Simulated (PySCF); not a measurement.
## Two-component Hartree-Fock for Pa⁸¹⁺ (protactinium, charge +81)

Start: [Ne]. Calculated with PySCF 2.14 in an even-tempered Gaussian basis (16 s from 19 bohr⁻², ratio 2.6; 14 p from 24 bohr⁻², ratio 2.6; 6 d from 25 bohr⁻², ratio 2.8; 3 f from 510 bohr⁻², ratio 2.8): generalised Hartree-Fock with the X2C-1e Hamiltonian and a Gaussian nucleus; spin-orbit coupling (SO) screened by Boettger's factors.

| spinor shell | electrons | ε, screened SO (eV) | weight of nominal j (screened SO) | rms radius, screened SO (bohr) |
| --- | --- | --- | --- | --- |
| 1s1/2 | 2 | -121633.0 | 1.000 | 0.0155 |
| 2s1/2 | 2 | -29103.7 | 1.000 | 0.0619 |
| 2p1/2 | 2 | -28433.1 | 1.000 | 0.0518 |
| 2p3/2 | 4 | -24692.4 | 1.000 | 0.0607 |

| quantity | screened SO |
| --- | --- |
| E (hartree) | -17696.30829 |
| M_J | 0 |
| ⟨J²⟩ | 0.000 |
| ⟨L²⟩ | 0.091 |
| ⟨S²⟩ | 0.091 |

Breit and QED terms are absent; they matter most for the inner s and p1/2 levels.

Densities and radii are taken from the X2C orbitals without a picture-change correction, which distorts them close to the nucleus.
